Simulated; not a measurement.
Input (wB97X-V/def2-TZVP):

Input:
```yaml
crystal:
  periodic: [false, false, false]
  atoms:
    - {symbol: O, position_ang: [0.25400641, 0.26960197, 0.01038281]}
    - {symbol: H, position_ang: [-0.60530210, -0.16674528, -0.00407789]}
    - {symbol: H, position_ang: [0.89953523, -0.44384545, -0.02398374]}
    - {symbol: H, position_ang: [-2.32628439, -1.54622504, -0.05500082]}
basis:
  gaussian:
    orbitals: def2-TZVP
hamiltonian:
  xc: {name: wB97X-V}
magnetization: {spin_polarized: true, initial_magnetization: 1}
relax: {f_tol: 0.003, max_steps: 100}
```

End of the output:

```
integrals: 0.01 GiB planned
283 factors; their error is unknown
integrals: 0.04 GiB planned
102 factors; integrals over basis functions are off by at most 3.6e-6 eV
mean field: 0.15 GiB planned
mean field evaluation 416: about -2093.4072 eV, gradient 9.0e-1 eV
mean field -2093.41627960 eV, -76.9316293067 hartree, gradient 2.2e-5 eV, S^2 0.750000; 1 other end points of the search recorded, 0 dependent functions left out
the calculation of the forces begins
reference -2093.41628790 eV, -76.9316296118 hartree; 6, 5 occupied and 43, 44 virtual orbitals, 283 factors
Total energy: -2093.41628790 eV, -76.9316296118 hartree
Atom 0 at     0.539209     0.313773     0.010822 Å, force    -0.000450    -0.000630    -0.000025 eV/Å
Atom 1 at    -0.420236     0.374182     0.018442 Å, force     0.000041     0.000964     0.000042 eV/Å
Atom 2 at     0.731668    -0.627227    -0.031076 Å, force     0.000238    -0.000220    -0.000011 eV/Å
Atom 3 at    -2.628685    -1.947941    -0.070867 Å, force     0.000170    -0.000114    -0.000006 eV/Å
Dipole moment:    -0.286999    -0.328424    -0.012779 e Å
```
